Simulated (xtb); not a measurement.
xtb input:

```bash
xtb mol.xyz --gfn 1 --sp --chrg 0 --uhf 0
```
mol.xyz:
```
10

C     -1.25853333    -0.85987455     0.30577813
C     -0.27444229     0.18596863    -0.11936502
F     -0.35540376     0.41305842    -1.47350774
F     -0.54637870     1.38993826     0.48754089
C      1.20446434    -0.10978173     0.17198250
O      1.58642023    -1.10969521     0.70727740
H     -1.19047236    -1.01408797     1.38106963
H     -2.26230202    -0.52916018     0.04328446
H     -1.03686620    -1.79981813    -0.19625339
H      1.88538849     0.69578374    -0.16299196
```

**Question.** What final total energy does it print?

**Answer.** -23.46363 Eh (GFN1-xTB).
